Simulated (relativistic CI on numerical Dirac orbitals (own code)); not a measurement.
Sensitivity of the levels of Th⁴⁸⁺ to α and to the nuclear radius

Computed by Dirac-Coulomb-Breit CI, separate exchange-only KLI orbitals for each configuration, derivatives by finite differences, unscaled Slater integrals, QED left out (own radial code, finite nucleus).

Configurations in the expansion (outside the closed core [Ar] 3d10): 4s²4p⁶4d⁶, 4s²4p⁶4d⁵4f, 4s²4p⁴4d⁸, 4s4p⁶4d⁷, 4p⁶4d⁸, 4s²4p⁶4d⁵5s, 4s²4p⁶4d⁴5s², 4s4p⁶4d⁶5s. Levels of other configurations are missing.

With x = (α/α₀)² − 1 an excitation energy changes as ω = ω₀ + qx; K = 2q/ω₀ is the relative enhancement. Terms are leading LS components, so labels can repeat. The field-shift factor is F = δν/δ⟨r²⟩ for the transition from the lowest level.

Lowest level 4s²4p⁶4d⁶ ³F4.

```
        Level  ω₀ (cm⁻¹)  q (cm⁻¹)      K  F (GHz/fm²)
4s²4p⁶4d⁶ ³P2      30163      3687  0.244        -1.92
4s²4p⁶4d⁶ ³P0     107457     17320  0.322         1.66
4s²4p⁶4d⁶ ⁵D3     372500    420400   2.26         26.9
4s²4p⁶4d⁶ ⁵D4     379168    412200   2.17         27.3
4s²4p⁶4d⁶ ⁵D1     391107    421600   2.16         26.7
4s²4p⁶4d⁶ ³G5     417748    411400   1.97         27.7
4s²4p⁶4d⁶ ³H6     421695    410100   1.94         28.5
4s²4p⁶4d⁶ ³F2     440851    416300   1.89         24.8
4s²4p⁶4d⁶ ³D3     449778    417000   1.85         27.1
4s²4p⁶4d⁶ ³P0     483753    412100    1.7         26.2
4s²4p⁶4d⁶ ³P1     506153    422800   1.67         27.3
4s²4p⁶4d⁶ ¹G4     510271    420800   1.65         28.8
4s²4p⁶4d⁶ ³D2     511078    428600   1.68         28.1
4s²4p⁶4d⁶ ³F3     516105    416000   1.61         27.7
4s²4p⁶4d⁶ ⁵D2     768191    835800   2.18         52.5
4s²4p⁶4d⁶ ⁵D0     778902    832000   2.14         54.4
4s²4p⁶4d⁶ ³H4     798767    829900   2.08         53.9
4s²4p⁶4d⁶ ⁵D3     808783    828100   2.05         53.3
4s²4p⁶4d⁶ ³H5     820933    830200   2.02         55.1
4s²4p⁶4d⁶ ¹I6     839689    826900   1.97         56.2
4s²4p⁶4d⁶ ³F3     845643    834900   1.97         54.3
4s²4p⁶4d⁶ ³D1     849171    827100   1.95         52.5
4s²4p⁶4d⁶ ¹G4     865481    826600   1.91         54.6
```

At this charge energies of transitions that change n are usually good to better than 1 %, and those within a shell (Δn = 0) to a few per cent.
